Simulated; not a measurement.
Reactions of `O=C=[N][Hf]([F])([F])[F]`.

Computed with an electronic-structure code on PBE0-D4/def2-TZVP structures; ΔE is electronic, products minus reactants. CBS: MP2 limit from def2 TZ/QZ plus the TZ coupled-cluster correction, frozen cores. This one scheme is used for every species. def2 core potentials past Kr. For Br, Ga, Hf, I outer-core shells are correlated without core-valence functions, which leaves a few kJ/mol of doubt a bond. Scalar relativity is left out up to krypton. One conformer a species, not always the lowest. Close contacts that the SMILES don't draw, and that count in the energies: H···Hf 2.70 Å in `C[S][Hf]([F])([F])[F]`; F···Al 2.03 Å in `[F][Al]([F])[O]CC(F)(F)F`.

```json
{"reaction": "`O=C=[N][Hf]([F])([F])[F]` + `[SiH3]I` → `[F][Hf]([F])([F])[I]` + `O=C=N[SiH3]`", "CCSD(T)/CBS(def2) (kcal/mol)": "?"}
{"reaction": "`O=C=[N][Hf]([F])([F])[F]` + `FCS` → `[F][Hf]([F])([F])[SH]` + `O=C=NCF`", "CCSD(T)/CBS(def2) (kcal/mol)": "12.5"}
{"reaction": "`O=C=[N][Hf]([F])([F])[F]` + CH₃SH → `C[S][Hf]([F])([F])[F]` + `N=C=O`", "CCSD(T)/CBS(def2) (kcal/mol)": "11.3"}
{"reaction": "`O=C=[N][Hf]([F])([F])[F]` + H₂O → `[OH][Hf]([F])([F])[F]` + `N=C=O`", "CCSD(T)/CBS(def2) (kcal/mol)": "?"}
{"reaction": "`O=C=[N][Hf]([F])([F])[F]` + `[F][Al]([F])[O]CC(F)(F)F` → `FC(F)(F)C[O][Hf]([F])([F])[F]` + `O=C=[N][Al]([F])[F]`", "CCSD(T)/CBS(def2) (kcal/mol)": "0.7"}
{"reaction": "`O=C=[N][Hf]([F])([F])[F]` + `[CH3][GaH][Cl]` → `[F][Hf]([F])([F])[Cl]` + `[CH3][GaH][N]=C=O`", "CCSD(T)/CBS(def2) (kcal/mol)": "2.8"}
{"reaction": "`O=C=[N][Hf]([F])([F])[F]` + `Cl[SiH2]Br` → `[F][Hf]([F])([F])[Br]` + `O=C=N[SiH2]Cl`", "CCSD(T)/CBS(def2) (kcal/mol)": "-6.2"}
{"reaction": "`O=C=[N][Hf]([F])([F])[F]` + `[OH][Hf]([OH])([OH])[F]` → `[F][Hf]([F])([F])[F]` + `O=C=[N][Hf]([OH])([OH])[OH]`", "CCSD(T)/CBS(def2) (kcal/mol)": "-1.2"}
{"reaction": "`O=C=[N][Hf]([F])([F])[F]` + `C[S][AlH][F]` → `C[S][Hf]([F])([F])[F]` + `O=C=[N][AlH][F]`", "CCSD(T)/CBS(def2) (kcal/mol)": "?"}
```

Fill in the missing values. (Best estimate.)

The program gave: `O=C=[N][Hf]([F])([F])[F]` + `[SiH3]I` → `[F][Hf]([F])([F])[I]` + `O=C=N[SiH3]`: -3.5 kcal/mol; `O=C=[N][Hf]([F])([F])[F]` + H₂O → `[OH][Hf]([F])([F])[F]` + `N=C=O`: +0.4 kcal/mol; `O=C=[N][Hf]([F])([F])[F]` + `C[S][AlH][F]` → `C[S][Hf]([F])([F])[F]` + `O=C=[N][AlH][F]`: +2.3 kcal/mol.

Largest T1 diagnostic: 0.018, for `N=C=O`.

Wall-clock times of runs on species here (3 to 12 atoms): PBE0-D4/def2-TZVP relaxation (26 runs), 0.8 to 92 s each on 2 to 4 threads, plus one NVIDIA H100 GPU for 3 of the runs; PBE0-D4/def2-TZVP vibrational analysis (24 runs), 0.8 s to 4.4 min each on 2 to 4 threads, plus one NVIDIA H100 GPU for one of the runs. They ran on various AMD EPYC, Arm Neoverse and Intel Xeon processors (where recorded). Some hosts and some GPUs were shared, and the program was a development build.
